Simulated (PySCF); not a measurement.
**Pr(Cp)(OCH3)2 at several levels of theory**

Computed with PySCF 2.14.0 (density fitting, no spin-orbit coupling) at the geometry relaxed with PBE0:

```xyz
21
Pr(Cp)(OCH3)2 (singlet in the valence; each metal's 4f electrons, 2 of them, lie in its core potential, out of spins and levels)
Pr    0.0000   -0.0175   -0.4336
C     0.0000    1.2011    2.0936
C    -1.1486    0.3688    2.1133
C    -0.7113   -0.9739    2.1130
C     0.7113   -0.9739    2.1130
C     1.1486    0.3688    2.1133
H     0.0000    2.2925    2.1318
H    -2.1860    0.7055    2.1320
H    -1.3538   -1.8554    2.1534
H     1.3538   -1.8554    2.1534
H     2.1860    0.7055    2.1320
O     1.7997   -0.0063   -1.5889
C     2.9788    0.0037   -2.3057
H     3.0564    0.8924   -2.9630
H     3.8688    0.0119   -1.6454
H     3.0721   -0.8848   -2.9615
O    -1.7997   -0.0063   -1.5889
C    -2.9788    0.0037   -2.3057
H    -3.0721   -0.8848   -2.9615
H    -3.8688    0.0119   -1.6454
H    -3.0564    0.8924   -2.9630
```

```json
{"level": "PBE0", "basis": "Pr lcecp-1-SVP with ECP48, C def2-SVP, H def2-SVP, O def2-SVP", "state": "singlet", "HOMO (eV)": "-6.50", "gap (eV)": "5.14", "charge on Pr1 (e)": "1.19", "population of f-type functions on Pr1 (polarisation alone where 4f lies in the core)": "0.10", "dipole about the centre of mass (D)": "0.58", "largest force component (eV/Å)": "0.01"}
{"level": "TPSSh", "basis": "the same", "state": "singlet", "HOMO (eV)": "-5.84", "gap (eV)": "4.27", "charge on Pr1 (e)": "1.15", "population of f-type functions on Pr1 (polarisation alone where 4f lies in the core)": "0.09", "dipole about the centre of mass (D)": "0.63", "largest force component (eV/Å)": "0.39"}
{"level": "PBE0", "basis": "Pr lcecp-1-TZVP with ECP48, C def2-TZVP, H def2-TZVP, O def2-TZVP", "state": "singlet", "HOMO (eV)": "-6.51", "gap (eV)": "5.12", "charge on Pr1 (e)": "1.52", "population of f-type functions on Pr1 (polarisation alone where 4f lies in the core)": "0.12", "dipole about the centre of mass (D)": "0.32", "largest force component (eV/Å)": "0.43"}
```

In the lcecp rows the 4f levels are missing from HOMO and gap, and the state counts the valence alone.

Charges are Mulliken's, which hang on the basis. The relaxation used the grid (50, 194), these runs (75, 302) or, all-electron (x2c bases, spin-free X2C Hamiltonian), (99, 590).

(1) What does CAM-B3LYP with Pr lcecp-1-SVP with ECP48, C def2-SVP, H def2-SVP, O def2-SVP give here?

No frequency check is given that shows the relaxed geometry to be a minimum. An lcecp potential fixes the number of 4f electrons, so in runs with it no electron can move into or out of that shell.

Answers

(1) state singlet, HOMO (eV) -7.67, gap (eV) 7.05, charge on Pr1 (e) 1.13, population of f-type functions on Pr1 (polarisation alone where 4f lies in the core) 0.10, dipole about the centre of mass (D) 0.62, largest force component (eV/Å) 0.20. Time: 30 s on 4 threads of Arm Neoverse V2, with other jobs on the host, from an already converged density.
